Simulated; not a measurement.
All-electron atom: Db4+ in [Rn] 5f14 6d1. Method: Dirac Kohn-Sham, PBEsol, spin-unpolarised, spherical densities, finite nucleus; open shells are shared between the two j in proportion to 2j + 1; Fermi nuclear charge, rms radius 5.96 fm (estimated from 0.836 A^(1/3) + 0.57 fm); computed with a radial shooting solver on a logarithmic mesh with Libxc functionals. Some entries of the table are withheld. Estimate them.

| orbital | occ. | eigenvalue (hartree) | <r> (bohr) |
|---|---|---|---|
| 1s1/2 | 2 | -5919.066 | 0.01107 |
| 2s1/2 | 2 | -1167.393 | 0.04548 |
| 2p1/2 | 2 | -1133.671 | (1) |
| 2p3/2 | 4 | -855.5673 | (2) |
| 3s1/2 | 2 | -307.7608 | 0.1195 |
| 3p1/2 | 2 | -291.6783 | (3) |
| 3p3/2 | 4 | -225.4423 | (4) |
| 3d3/2 | 4 | -200.1872 | 0.1136 |
| 3d5/2 | 6 | -187.9917 | 0.1197 |
| 4s1/2 | 2 | -85.40014 | 0.2571 |
| 4p1/2 | 2 | -77.73581 | 0.2532 |
| 4p3/2 | 4 | -59.36359 | 0.2938 |
| 4d3/2 | 4 | -47.33426 | 0.2862 |
| 4d5/2 | 6 | -44.17803 | 0.2975 |
| 4f5/2 | 6 | -28.32961 | 0.2782 |
| 4f7/2 | 8 | -27.42816 | 0.2835 |
| 5s1/2 | 2 | -21.56406 | 0.5161 |
| 5p1/2 | 2 | -18.28115 | 0.5283 |
| 5p3/2 | 4 | -13.30449 | 0.6119 |
| 5d3/2 | 4 | -8.51064 | 0.6598 |
| 5d5/2 | 6 | -7.78574 | 0.6872 |
| 6s1/2 | 2 | -4.51268 | 1.110 |
| 6p1/2 | 2 | -3.46197 | 1.209 |
| 6p3/2 | 4 | -2.60135 | 1.449 |
| 5f5/2 | 6 | -2.37238 | 0.8819 |
| 5f7/2 | 8 | -2.24886 | 0.9065 |
| 6d3/2 | 0.4 | (5) | 1.901 |
| 7s1/2 | 0 | -1.38013 | 2.512 |
| 6d5/2 | 0.6 | (6) | 1.990 |
| 7p1/2 | 0 | -1.11525 | 2.843 |
| 7p3/2 | 0 | -0.95795 | 3.263 |

Answer. 
(1) 2p1/2 <r> (bohr): 0.03593
(2) 2p3/2 <r> (bohr): 0.04810
(3) 3p1/2 <r> (bohr): 0.1111
(4) 3p3/2 <r> (bohr): 0.1328
(5) 6d3/2 eigenvalue (hartree): -1.43934
(6) 6d5/2 eigenvalue (hartree): -1.36913

Run time: the calculation behind this took 0.29 s (wall time) on one thread (processor not recorded).
